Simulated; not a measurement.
Task: These are the eigenvalues of the occupied orbitals of an atom or ion with whole-number occupations (hartree). All-electron calculation, scalar-relativistic Kohn-Sham, PBE, spin-polarised, spherical densities, finite nucleus; Fermi nuclear charge, rms radius of each element as measured or else 0.836 A^(1/3) + 0.57 fm. Program: a radial shooting solver on a logarithmic mesh with Libxc functionals.

| orbital | eigenvalue |
|---|---|
| 1s up | -4050.131 |
| 1s down | -4050.131 |
| 2s up | -760.0517 |
| 2s down | -760.0185 |
| 2p up | -638.3084 |
| 2p down | -638.2801 |
| 3s up | -198.5568 |
| 3s down | -198.5427 |
| 3p up | -164.5383 |
| 3p down | -164.5228 |
| 3d up | -133.9373 |
| 3d down | -133.9121 |
| 4s up | -57.84199 |
| 4s down | -57.81160 |
| 4p up | -46.68937 |
| 4p down | -46.66104 |
| 4d up | -35.10036 |
| 4d down | -35.06668 |
| 4f up | -22.69874 |
| 4f down | -22.66103 |
| 5s up | -20.59949 |
| 5s down | -20.43800 |
| 5p up | -17.04942 |
| 5p down | -16.86441 |
| 5d up | -13.10833 |
| 5d down | -12.91517 |

Which element is it, and in what charge state? The configuration may be excited. Open shells, if any, are filled with parallel spins first.

Result: Z = 90, thorium, charge +16: Th16+ in [Xe] 4f14 5d6. The list shows which subshells hold electrons but not how many an open one holds; the 1s level, -4050.1 hartree, gives Z - s = 90.0 by -(Z - s)^2/2, which with screening and relativity narrows Z to a few neighbours, and the depths of the outer levels then fix element, charge and occupations together.

The calculation behind this needed 0.29 s of wall time on one thread (processor not recorded).
